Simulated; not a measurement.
Problem. All-electron calculation, scalar-relativistic Kohn-Sham, exchange-only LDA, spin-polarised, spherical densities, finite nucleus; open shells are filled with parallel spins first (spin-orbit coupling, left out, can overturn this in heavy ions); Fermi nuclear charge, rms radius of each element as measured or else 0.836 A^(1/3) + 0.57 fm. Program: a radial shooting solver on a logarithmic mesh with Libxc functionals. Response by self-consistent Sternheimer equations with the Hartree and adiabatic exchange-only LDA kernel, the relativistic mass of each level held fixed and spin-orbit coupling left out. For heavy and open-shell atoms this level of theory can miss by tens of per cent. Estimate the static dipole polarisabilities of Bh3+ ([Rn] 5f14 6d4) and Tl ([Hg] 6p1) and the C6 coefficients of the three pairs.

Solution. alpha = 11.16 and 106.0 bohr^3; C6 = 79.04 (Bh3+-Bh3+), 235.1 (Bh3+-Tl), 1095 (Tl-Tl) hartree bohr^6.

Time and hardware: of two timed runs behind this, the shorter needed 3.9 s of wall time and the longer 4.1 s, on one thread (processor not recorded).
